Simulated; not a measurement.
The gradient vanishes at this geometry of H4Mn, reached from a roughly tetrahedral start meant as the tetrahydride MnH4. During the relaxation the hydrogens paired up into two H–H bonds, so the structure is the bis(dihydrogen) complex Mn(H₂)₂.

```xyz
5

Mn     0.0000    -0.0001    -0.0001
H     -0.4832     0.8199     1.3007
H      1.0306    -0.8277    -0.9226
H     -0.7637     1.3088     0.5487
H      0.2163    -1.3011    -0.9268
```
Charge 0, spin multiplicity 2.

**Question.** Is this stationary point a minimum or a saddle point for PBE0/def2-TZVP, unrestricted? Give the evidence from the Hessian.

**Answer.** Minimum. Harmonic wavenumbers (cm⁻¹): 481, 490, 864, 1028, 1155, 1784 (the lowest ones). At this level the state lies 26.9 kcal/mol above the end found at multiplicity 4, which has one H–H bond and is itself somewhat spin-contaminated (<S²> 4.11); no other multiplicity was tried. For the doublet, <S²> is 1.76 against 0.75 for a pure state, so the energy is that of a mixture of spin states.
